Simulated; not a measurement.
All-electron atom: Cf III in [Rn] 5f10. All-electron calculation, scalar-relativistic Kohn-Sham, LDA (Slater exchange, VWN5 correlation), spin-polarised, spherical densities, finite nucleus; open shells are filled with parallel spins first (spin-orbit coupling, left out, can overturn this in heavy ions); Fermi nuclear charge, rms radius 5.84 fm (estimated from 0.836 A^(1/3) + 0.57 fm). Program: a radial shooting solver on a logarithmic mesh with Libxc functionals.

Radial electron density D(r) = 4 pi r^2 rho(r):

r (bohr),D(r) (e/bohr),spin D(r)
0.001804,60.30,-0.0000645
0.002484,82.38,-0.0000843
0.003394,106.2,-0.000102
0.004637,128.3,-0.000112
0.006385,142.7,-0.000108
0.008723,143.1,-0.0000968
0.01192,132.4,-0.000118
0.01641,126.2,-0.000269
0.02242,145.3,-0.000671
0.03063,182.8,-0.00135
0.04218,194.2,-0.00128
0.05763,164.3,0.00761
0.07873,162.6,0.0632
0.1084,191.3,0.275
0.1481,150.8,0.714
0.2023,123.3,1.07
0.2787,140.1,0.651
0.3807,83.87,-0.0120
0.5201,49.49,1.09
0.7162,43.51,3.49
0.9785,25.83,3.94
1.337,14.78,2.40
1.841,6.717,0.837
2.515,1.740,0.175
3.436,0.2163,0.0211
4.731,0.01112,0.00113
6.464,0.0002677,0.0000107

D(r) has 4 maxima, at r = 0.00749, 0.0386, 0.109, 0.263 bohr, and minima at 0.0156, 0.0682, 0.190 bohr, inside which lie 1.83, 10.76, 30.22 electrons.

Timing: the run behind this needed 0.4 s of wall time on one thread (processor not recorded).
